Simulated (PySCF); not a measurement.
Stepwise substitution at one centre (In Br-N(CH3)2). Gas-phase values, no solvent. One relaxed conformer stands for each flexible species; it need not be the lowest. Strings in code marks are SMILES.

The T1 excitation (TDA) from two functionals at the same geometries (B3LYP-D3(BJ)/def2-SVP), both in PySCF: PBE-D3(BJ)/def2-TZVP and M06-2X/def2-TZVP. Excitations are Tamm–Dancoff values on a coarser integration grid. The basis has no diffuse functions, so Rydberg states are missing or too high.

```json
[
 {"species": "0 of 3 Br replaced by N(CH3)2 (`[Br][In]([Br])[Br]`)", "PBE-D3(BJ)/def2-TZVP (eV)": "3.23", "M06-2X/def2-TZVP (eV)": "4.36"},
 {"species": "1 of 3 Br replaced by N(CH3)2 (`C[N](C)[In]([Br])[Br]` (C–N–In–Br torsion 180°))", "PBE-D3(BJ)/def2-TZVP (eV)": "1.99", "M06-2X/def2-TZVP (eV)": "3.11"},
 {"species": "2 of 3 Br replaced by N(CH3)2 (`[N](C)(C)[In]([N](C)C)[Br]` (C–N–In–Br torsion 174°, Br–In–N–C torsion -11°))", "PBE-D3(BJ)/def2-TZVP (eV)": "2.19", "M06-2X/def2-TZVP (eV)": "3.11"},
 {"species": "3 of 3 Br replaced by N(CH3)2", "PBE-D3(BJ)/def2-TZVP (eV)": "2.47", "M06-2X/def2-TZVP (eV)": "3.36"}
]
```

Over these rows, drawn at random from the members with no instability flagged (it was tested for open shells, ions and some series alone), PBE minus M06-2X: mean -1.01 eV, from -1.13 eV to -0.88 eV.
